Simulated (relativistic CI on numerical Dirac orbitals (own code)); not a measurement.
## Db52+: q coefficients and field-shift factors

Computed by Dirac-Coulomb-Breit CI, separate exchange-only KLI orbitals for each configuration, derivatives by finite differences, unscaled Slater integrals, QED left out (own radial code, finite nucleus).

Configurations in the expansion (outside the closed core [Kr] 4d10): 4f7.

With x = (α/α₀)² − 1 an excitation energy changes as ω = ω₀ + qx; K = 2q/ω₀ is the relative enhancement. Terms are leading LS components, so labels can repeat. The field-shift factor is F = δν/δ⟨r²⟩ for the transition from the lowest level.

Lowest level 4f7 4D°_7/2.

```csv
Level,ω₀ (cm⁻¹),q (cm⁻¹),K,F (GHz/fm²)
4f7 6P°_7/2,164729,214300,2.6,48.5
4f7 4H°_9/2,224730,199800,1.78,48.8
4f7 4F°_5/2,225625,207200,1.84,50
4f7 4K°_17/2,237996,191900,1.61,48.8
4f7 2H°_11/2,261559,203300,1.55,51.5
4f7 4D°_7/2,262131,216000,1.65,53.7
4f7 2I°_13/2,268441,199400,1.49,51.3
4f7 4S°_3/2,278572,229700,1.65,56.9
4f7 2G°_9/2,283468,204200,1.44,52.6
4f7 4I°_15/2,293355,208000,1.42,54.2
4f7 4H°_11/2,316376,209900,1.33,55.4
4f7 4D°_5/2,321372,222500,1.38,57.7
4f7 4H°_13/2,334192,207000,1.24,55.7
4f7 4F°_7/2,343833,225200,1.31,59.3
4f7 4D°_3/2,356569,236000,1.32,61.8
4f7 8S°_7/2,373286,394500,2.11,92.7
4f7 4D°_1/2,378406,234000,1.24,62.5
4f7 2G°_9/2,380787,223700,1.18,60.9
4f7 6D°_9/2,418580,410200,1.96,98
4f7 6I°_17/2,428638,406400,1.9,98.5
4f7 4G°_5/2,434734,336100,1.55,84.5
4f7 6I°_11/2,440159,412700,1.88,99.7
4f7 2F°_5/2,440631,351300,1.59,87.7
```

At this charge energies of transitions that change n are usually good to better than 1 %, and those within a shell (Δn = 0) to a few per cent.
